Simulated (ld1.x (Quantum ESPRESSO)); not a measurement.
# ruthenium: PAW pseudisation with LDA (PZ), scalar-relativistic reference atom.

* Element: Ru
* Generator: ld1.x (Quantum ESPRESSO) 7.5
* Type: PAW
* Functional: LDA (PZ)
* Relativity: scalar-relativistic
* Frozen core: [Ar] 3d10
* Valence charge: 16
* Reference configuration: 4s2 4p6 4d7 5s0 5p0 (charge +1)
* Partial waves: 4s (bound): rcut 1.30, rcutus 1.65 bohr; 5s (bound, empty): rcut 1.30, rcutus 1.65 bohr; 4p (bound): rcut 1.55, rcutus 2.00 bohr; 5p (bound, empty): rcut 1.55, rcutus 2.00 bohr; 4d (bound): rcut 1.50, rcutus 1.85 bohr; 4d channel at 1.6 Ry: rcut 1.50, rcutus 1.85 bohr
* Local potential: all-electron potential smoothed inside 1.55 bohr (lloc = -1)
* Core correction: Bessel-smoothed model core inside 1.45 bohr
* Augmentation charge: BESSEL, radius 1.05 bohr

All-electron outer shells of the reference configuration (LDA (PZ), scalar-relativistic, ld1.x):

| shell | level (eV) | outermost node (bohr) | outermost maximum (bohr) |
| --- | --- | --- | --- |
| 3d | -280.87 | – | 0.30 |
| 4s | -83.91 | 0.48 | 0.91 |
| 4p | -54.03 | 0.49 | 0.98 |
| 4d | -12.80 | 0.48 | 1.21 |
| 5s | -10.83 | 1.23 | 2.59 |
| 5p | -6.27 | 1.40 | 3.25 |

(1) Is the overlap operator S = 1 + Σ q|β⟩⟨β| positive definite (Bessel basis up to 400 Ry)?

Answers

(1) No: its lowest eigenvalue is -0.445, in the p channel, so the generalised eigenproblem breaks down once the basis is large enough.

Its largest configuration-test error is +35 meV (4s2 4p6 4d5 5s0 5p0). Test run stopped at test 7 of 9 (negative rho).

The ghost test of this file was not conclusive. Its overlap operator is not positive definite in a basis up to 400 Ry (lowest eigenvalue p -0.45), so the file is unfit for use: the generalised eigenproblem breaks down once the basis is large enough, and its test numbers describe a broken file.

The calculation behind this took 2.2 s of wall time on one thread (processor not recorded).
